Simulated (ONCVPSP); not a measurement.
Np, ONCV: configuration errors across variants

neptunium (Np), optimised norm-conserving Vanderbilt (ONCV), made with ONCVPSP 4.0.1 (PBEsol, scalar-relativistic). Core [Xe] 4f14 5d10, reference 5f4 6s2 6p6 6d1 7s2. Waves: 6s+7s: rc 2.50 bohr, ncon 4, nbas 7, qcut 4.4 1/bohr, 2 projectors; 6p: rc 3.05 bohr, ncon 5, nbas 8, qcut 4.7 1/bohr, 2 projectors, debl 0.5 Ha; 6d: rc 3.95 bohr, ncon 5, nbas 9, qcut 3.4 1/bohr, 3 projectors, debl 3.4 Ha; 5f: rc 1.95 bohr, ncon 4, nbas 9, qcut 9.6 1/bohr, 2 projectors, debl 0.6 Ha. Local part: polynomial inside 1.50 bohr (lpopt 5, dvloc0 0 Ha). Core correction: polynomial model core, fcfact 0.3.

In the p channel the program set the typed energies aside and used -0.882, 0.250 Ha.

All-electron excitation energies from the reference (eV): (1) 5f4 6s2 6p6 6d1 7s1 6.856; (2) 5f4 6s2 6p6 6d1 7s0 19.093; (3) 5f4 6s2 6p6 6d1.5 7s1.5 1.043.

A true bound ghost makes a file unfit for plane-wave use even where its test errors are small: the radial tests pick states by their node count and pass the ghost by.

Errors AE − PS in meV (a dash: test not solved or not reliable):

| change | (1) | (2) | (3) | bound ghosts | GHOST(+) flags above zero |
| --- | --- | --- | --- | --- | --- |
| base | -22 | -118 | -3.4 | s | p, d |
| all radii but the core radius scaled by about 0.86 (s 2.16, p 2.62, d 3.40, f 1.68 bohr); local potential polynomial inside 1.30 bohr (lpopt 5, dvloc0 0 Ha) | -4.4 | -13 | -2.7 | s | p, d |
| p: rc 3.52 | -22 | -118 | -3.3 | s | p, d |
| local potential polynomial inside 1.50 bohr (lpopt 2, dvloc0 0 Ha) | -22 | -119 | -3.6 | none | d |
| d: qcut 2.5 | -21 | -112 | -0.2 | s | p, d |
| d: debl 0.3 | -4.9 | -16 | -2.3 | s | p, d |
| p: nproj 1 | -22 | -118 | -3.4 | s | d |

(1) Give the same row for: core correction polynomial model core, fcfact 0.66.

## Answers

(1) -22, -119, -3.5; bound ghosts: s; GHOST(+) flags above zero: p, d.

Timing: 8 timed runs behind this took 6.6 to 7.4 s of wall time each (median 7.2 s), on one thread (processor not recorded).
